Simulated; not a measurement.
Reactions of CH5AlClN (`[NH2][AlH][CH2]Cl`).

Gas-phase electronic energies from the program, PBE0-D4/def2-TZVP geometries. CBS: MP2 limit from def2 TZ/QZ plus the TZ coupled-cluster correction, frozen cores. This one scheme is used for every species, atoms too. DFT in def2-TZVPP. No spin–orbit coupling; open shells (•) take unrestricted orbitals. Spin–orbit coupling would lower the free atoms: a little for Al, C, Cl. For Se outer-core shells are correlated without core-valence functions, so the limit isn't a true one: a few kJ/mol of doubt a bond, and 10 to 20 or more in all where bonds break to atoms. Scalar relativity is left out up to krypton. Each species was taken in one conformer, which may not be the lowest. Close contacts that the SMILES don't draw, and that count in the energies: Cl···Al 2.70 Å in `[NH2][AlH][CH2]Cl`; Cl···Al 2.55 Å in `C[O][AlH][CH2]Cl`; Al···Cl 2.46 Å in `Cl[CH2][AlH][Cl]`.

```json
{"reaction": "`[NH2][AlH][CH2]Cl` → Al• + C• + Cl• + 5 H• + N•", "CCSD/CBS(def2) (eV)": "30.08", "PBE0-D4 (eV)": "30.41", "PBE-D4 (eV)": "30.92", "MP2/CBS(def2) (eV)": "30.94", "CCSD(T)/CBS(def2) (eV)": "30.54"}
{"reaction": "`[NH2][AlH][CH2]Cl` + `CO[Si](F)(Cl)Cl` → `C[O][AlH][CH2]Cl` + `N[Si](F)(Cl)Cl`", "CCSD/CBS(def2) (eV)": "0.01", "PBE0-D4 (eV)": "-0.03", "PBE-D4 (eV)": "-0.03", "MP2/CBS(def2) (eV)": "0.00", "CCSD(T)/CBS(def2) (eV)": "0.01"}
{"reaction": "`[NH2][AlH][CH2]Cl` + HCl → `Cl[CH2][AlH][Cl]` + NH₃", "CCSD/CBS(def2) (eV)": "-0.82", "PBE0-D4 (eV)": "-0.85", "PBE-D4 (eV)": "-0.82", "MP2/CBS(def2) (eV)": "-0.86", "CCSD(T)/CBS(def2) (eV)": "-0.83"}
{"reaction": "`[NH2][AlH][CH2]Cl` + NH₃ → `[NH2][AlH][NH2]` + `CCl`", "CCSD/CBS(def2) (eV)": "-0.96", "PBE0-D4 (eV)": "-0.87", "PBE-D4 (eV)": "-0.83", "MP2/CBS(def2) (eV)": "-0.95", "CCSD(T)/CBS(def2) (eV)": "-0.92"}
{"reaction": "`[NH2][AlH][CH2]Cl` + `P[SiH2][SeH]` → `Cl[CH2][AlH][SeH]` + `N[SiH2]P`", "CCSD/CBS(def2) (eV)": "-0.07", "PBE0-D4 (eV)": "-0.06", "PBE-D4 (eV)": "-0.02", "MP2/CBS(def2) (eV)": "-0.06", "CCSD(T)/CBS(def2) (eV)": "-0.06"}
```

Largest T1 diagnostic: 0.018, for Al•.

Wall times of runs on species here (2 to 11 atoms): PBE-D4/def2-TZVPP single point (12 runs), 0.25 to 3.4 s each; PBE0-D4/def2-TZVPP single point (12 runs), 0.2 to 4.5 s each; PBE0-D4/def2-TZVP relaxation (12 runs), 0.65 to 43 s each; CCSD(T)/def2-TZVPP single point (12 runs), 0.25 s to 2.5 min each; PBE0-D4/def2-TZVP vibrational analysis (10 runs), 1.5 s to 2.6 min each. They ran on 2 to 4 threads of various AMD EPYC, Arm Neoverse and Intel Xeon processors (where recorded). Some hosts were shared with other jobs. The program was a development build.
